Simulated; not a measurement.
C₃H₃AuO⁻, that is Au(CO)(vinyl) with one electron more. Charge -1, multiplicity 2. Geometry B3LYP-D4/def2-SVP, that of the neutral singlet; atoms count from 1.

Cartesian coordinates in Å:
```
Au 0.520 0.833 -0.597
C 1.520 1.729 -2.068
O 2.089 2.232 -2.909
C -0.501 -0.078 0.906
C -0.840 -1.377 0.952
H -0.807 0.543 1.760
H -0.587 -2.085 0.155
H -1.394 -1.798 1.801
```

In the def2 sets Au takes a core potential; there is no spin–orbit coupling. The highest occupied level of the charge -1 doublet lies above zero (up to 1.48 eV). By energy differences its removal costs 0.32 eV (vertical, to the charge 0 singlet, at PBE0-D4/def2-TZVPD); a positive level beside a positive removal energy at the same level points to self-interaction error.

(1) Estimate the Mulliken populations from the PBE0/def2-TZVPD orbitals of the program.

(2) Where does the spin sit?

(3) And the Mayer bond orders between bonded heavy atoms (over 0.3)?

Answers

(1) 
```csv
atom,charge (e),spin (α − β),d electrons
Au1,-0.23,0.23,9.34
C2,-0.06,0.53,–
O3,-0.36,0.19,–
C4,-0.30,-0.12,–
C5,-0.57,0.21,–
H6,0.18,-0.01,–
H7,0.16,-0.01,–
H8,0.18,-0.01,–
```
Mulliken values and Mayer orders depend strongly on the basis. With diffuse functions, as here, like atoms can get unlike values, and bond orders can come out too low or too high.

(2) Summed by element: Au 0.23, C 0.62, O 0.19, H -0.03, of 1 unpaired in all. Largest on single atoms: C2 0.53, Au1 0.23, C5 0.21.

(3) Au1–C2 0.79 (1.99 Å); Au1–C4 0.64 (2.03 Å); C2–O3 2.23 (1.13 Å); C4–C5 1.84 (1.34 Å).
